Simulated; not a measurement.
## Nudged elastic band run: BClH₄OS

Input:

```yaml
crystal:
  periodic: [false, false, false]
  atoms:
    - { symbol: B, position_ang: [0.008659, -0.237181, 0.268277] }
    - { symbol: O, position_ang: [-0.464693, -0.847994, 1.371536] }
    - { symbol: H, position_ang: [-1.430122, -0.710376, 1.450952] }
    - { symbol: Cl, position_ang: [1.740684, -0.429126, -0.055054] }
    - { symbol: H, position_ang: [-0.682404, 0.270468, -0.578484] }
    - { symbol: S, position_ang: [0.320207, 2.429272, 1.426354] }
    - { symbol: H, position_ang: [1.139917, 2.618236, 0.355407] }
    - { symbol: H, position_ang: [1.273253, 1.714503, 2.086911] }
basis:
  gaussian: { orbitals: "6-31G*" }
hamiltonian:
  xc: lda
neb:
  order_check: false
  images: 4
  f_tol: 0.05
  max_iterations: 60
  climbing: false
  final_atoms:
    - { symbol: B, position_ang: [0.17618567, 0.4507679, 0.19244099] }
    - { symbol: O, position_ang: [-0.01240475, -0.16369112, 1.7162456] }
    - { symbol: H, position_ang: [-0.87737623, -0.63562166, 1.75368231] }
    - { symbol: Cl, position_ang: [1.63803631, -0.35331172, -0.48066086] }
    - { symbol: H, position_ang: [-0.86309142, 0.18650858, -0.36890604] }
    - { symbol: S, position_ang: [0.30319418, 2.29496741, 0.55734257] }
    - { symbol: H, position_ang: [1.65315387, 2.31784688, 0.75692388] }
    - { symbol: H, position_ang: [-0.11219663, 0.71033572, 2.19883054] }
  initial_path:
    images:
      - { positions_ang: [[0.008659, -0.237181, 0.268277], [-0.464693, -0.847994, 1.371536], [-1.430122, -0.710376, 1.450952], [1.740684, -0.429126, -0.055054], [-0.682404, 0.270468, -0.578484], [0.320207, 2.429272, 1.426354], [1.139917, 2.618236, 0.355407], [1.273253, 1.714503, 2.086911]] }
      - { positions_ang: [[0.06009609, -0.16890197, 0.17067194], [-0.33586802, -0.48004492, 1.52546173], [-1.29411959, -0.50881583, 1.6577781], [1.79452435, -0.29600803, -0.28803073], [-0.72360735, 0.10590589, -0.63647737], [0.37614958, 2.26494453, 1.10045544], [1.22351252, 2.39789872, 0.89010224], [0.80481342, 1.49282361, 1.90593764]] }
      - { positions_ang: [[0.11153319, -0.10062295, 0.07306689], [-0.20704305, -0.11209584, 1.67938747], [-1.15811719, -0.30725566, 1.8646042], [1.84836471, -0.16289005, -0.52100745], [-0.76481069, -0.05865622, -0.69447074], [0.43209216, 2.10061706, 0.77455687], [1.30710803, 2.17756144, 1.42479748], [0.33637384, 1.27114422, 1.72496428]] }
      - { positions_ang: [[0.14503852, 0.03696683, 0.05789969], [-0.1165854, 0.02476474, 1.74832939], [-1.04756803, -0.29230479, 1.92515027], [1.82783517, -0.14772719, -0.60612882], [-0.80094818, -0.07544811, -0.65255515], [0.42868959, 2.07375615, 0.60075459], [1.40975541, 2.11748361, 1.50510086], [0.05928392, 1.07031076, 1.74734819]] }
      - { positions_ang: [[0.1606121, 0.24386737, 0.12517034], [-0.06449507, -0.06946319, 1.7322875], [-0.96247213, -0.46396322, 1.83941629], [1.73293574, -0.25051945, -0.54339484], [-0.8320198, 0.05553023, -0.5107306], [0.36594189, 2.18436178, 0.57904858], [1.53145464, 2.21766525, 1.13101237], [-0.02645636, 0.89032324, 1.97308937]] }
      - { positions_ang: [[0.17618567, 0.4507679, 0.19244099], [-0.01240475, -0.16369112, 1.7162456], [-0.87737623, -0.63562166, 1.75368231], [1.63803631, -0.35331172, -0.48066086], [-0.86309142, 0.18650858, -0.36890604], [0.30319418, 2.29496741, 0.55734257], [1.65315387, 2.31784688, 0.75692388], [-0.11219663, 0.71033572, 2.19883054]] }
```

Command:

```bash
$ dft run input.yaml --threads 1 --pin off --max-ram 2048MiB --backend cpu --events-out ev --progress --plain --runs-dir out
```

Output, in part (warnings, iteration lines, the closing report on the highest movable image, with atoms numbered from 0):

```
NEB end point (image 0): max|allowed force component| = 1.309e-2 eV/Å (the criterion of neb.relax_end_points is 1.000e-2)
NEB end point (image 5): max|allowed force component| = 2.140e-2 eV/Å (the criterion of neb.relax_end_points is 1.000e-2)
NEB iter   1: max|band force component| = 4.736e1 eV/Å  barrier→ = 8.3969 eV  barrier← = 8.2623 eV  Δτ_max = 0.1975 Å  (154 SCF iters)
NEB iter   2: max|band force component| = 9.290e0 eV/Å  barrier→ = 1.9079 eV  barrier← = 1.7733 eV  Δτ_max = 0.2000 Å  (133 SCF iters)
NEB iter   3: max|band force component| = 4.700e0 eV/Å  barrier→ = 0.8183 eV  barrier← = 0.6837 eV  Δτ_max = 0.1988 Å  (125 SCF iters)
NEB iter   4: max|band force component| = 1.803e0 eV/Å  barrier→ = 0.6286 eV  barrier← = 0.4941 eV  Δτ_max = 0.1899 Å  (123 SCF iters)
NEB iter   5: max|band force component| = 2.120e0 eV/Å  barrier→ = 0.5910 eV  barrier← = 0.4565 eV  Δτ_max = 0.1006 Å  (120 SCF iters)
NEB iter   6: max|band force component| = 1.089e0 eV/Å  barrier→ = 0.4274 eV  barrier← = 0.2929 eV  Δτ_max = 0.0999 Å  (115 SCF iters)
NEB iter   7: max|band force component| = 6.903e-1 eV/Å  barrier→ = 0.4765 eV  barrier← = 0.3420 eV  Δτ_max = 0.0698 Å  (110 SCF iters)
NEB iter   8: max|band force component| = 4.291e-1 eV/Å  barrier→ = 0.4663 eV  barrier← = 0.3318 eV  Δτ_max = 0.1007 Å  (109 SCF iters)
NEB iter   9: max|band force component| = 1.875e-1 eV/Å  barrier→ = 0.4615 eV  barrier← = 0.3270 eV  Δτ_max = 0.1925 Å  (108 SCF iters)
NEB iter  10: max|band force component| = 1.624e0 eV/Å  barrier→ = 0.4941 eV  barrier← = 0.3596 eV  Δτ_max = 0.1001 Å  (112 SCF iters)
NEB iter  11: max|band force component| = 3.532e-1 eV/Å  barrier→ = 0.4772 eV  barrier← = 0.3426 eV  Δτ_max = 0.1988 Å  (118 SCF iters)
NEB iter  12: max|band force component| = 6.289e-1 eV/Å  barrier→ = 0.4927 eV  barrier← = 0.3582 eV  Δτ_max = 0.0996 Å  (117 SCF iters)
NEB iter  13: max|band force component| = 2.091e-1 eV/Å  barrier→ = 0.4814 eV  barrier← = 0.3468 eV  Δτ_max = 0.0595 Å  (110 SCF iters)
NEB iter  14: max|band force component| = 8.423e-2 eV/Å  barrier→ = 0.4697 eV  barrier← = 0.3352 eV  Δτ_max = 0.0768 Å  (110 SCF iters)
NEB iter  15: max|band force component| = 7.857e-2 eV/Å  barrier→ = 0.4727 eV  barrier← = 0.3381 eV  Δτ_max = 0.0769 Å  (112 SCF iters)
NEB iter  16: max|band force component| = 7.899e-2 eV/Å  barrier→ = 0.4796 eV  barrier← = 0.3451 eV  Δτ_max = 0.0384 Å  (112 SCF iters)
NEB iter  17: max|band force component| = 5.825e-2 eV/Å  barrier→ = 0.4851 eV  barrier← = 0.3506 eV  Δτ_max = 0.0383 Å  (111 SCF iters)
NEB iter  18: max|band force component| = 6.794e-2 eV/Å  barrier→ = 0.4891 eV  barrier← = 0.3545 eV  Δτ_max = 0.0192 Å  (112 SCF iters)
NEB iter  19: max|band force component| = 1.152e-1 eV/Å  barrier→ = 0.4902 eV  barrier← = 0.3556 eV  Δτ_max = 0.0096 Å  (112 SCF iters)
NEB iter  20: max|band force component| = 7.421e-2 eV/Å  barrier→ = 0.4898 eV  barrier← = 0.3553 eV  Δτ_max = 0.0096 Å  (114 SCF iters)
NEB iter  21: max|band force component| = 7.764e-2 eV/Å  barrier→ = 0.4898 eV  barrier← = 0.3553 eV  Δτ_max = 0.0048 Å  (100 SCF iters)
NEB iter  22: max|band force component| = 4.905e-2 eV/Å  barrier→ = 0.4896 eV  barrier← = 0.3550 eV  Δτ_max = 0.0000 Å  (195 SCF iters)
Total energy: -26045.93840343 eV, -957.1705817551 hartree
Atom 0 at     0.156453     0.236731     0.222192 Å, force     0.020432     0.142578    -0.008838 eV/Å
Atom 1 at    -0.047751    -0.217675     1.649278 Å, force    -0.006748     0.096369     0.049567 eV/Å
Atom 2 at    -0.977010    -0.515796     1.764138 Å, force     0.029934    -0.065162    -0.016181 eV/Å
Atom 3 at     1.719586    -0.338526    -0.441556 Å, force    -0.009249    -0.022757     0.010823 eV/Å
Atom 4 at    -0.811236     0.101623    -0.489371 Å, force     0.004006     0.027915     0.026959 eV/Å
Atom 5 at     0.254100     2.226657     0.773197 Å, force     0.026417    -0.035481    -0.094389 eV/Å
Atom 6 at     1.599530     2.225118     0.998694 Å, force     0.024150     0.000735    -0.035770 eV/Å
Atom 7 at     0.011827     1.089669     1.849326 Å, force    -0.088942    -0.144197     0.067828 eV/Å
Dipole moment:    -0.385124     0.141080     0.482960 e Å
```

The run converged. No image climbed, so the highest image needn't sit at the top of the path. The orbitals stay closed-shell, which can raise the energy where a bond breaks towards radicals; this wasn't checked here.

Final band (atoms are numbered from 1 in the order of the input):

```
image  path coordinate (Å)  energy (kJ/mol)  S6–H8 (Å)  B1–S6 (Å)  O2–H8 (Å)
    0                 0.00              0.0       1.36       2.92       3.18
    1                 0.69              0.3       1.36       3.04       2.99
    2                 1.38              1.3       1.36       3.06       2.53
    3                 2.07             11.3       1.37       2.65       2.04
    4                 2.76             47.2       1.58       2.07       1.32
    5                 3.45             13.0       2.32       1.88       1.00
```

Time of the run: 2.2 min on 1 thread of Arm Neoverse V1 (shared host), peak memory 0.11 GiB.
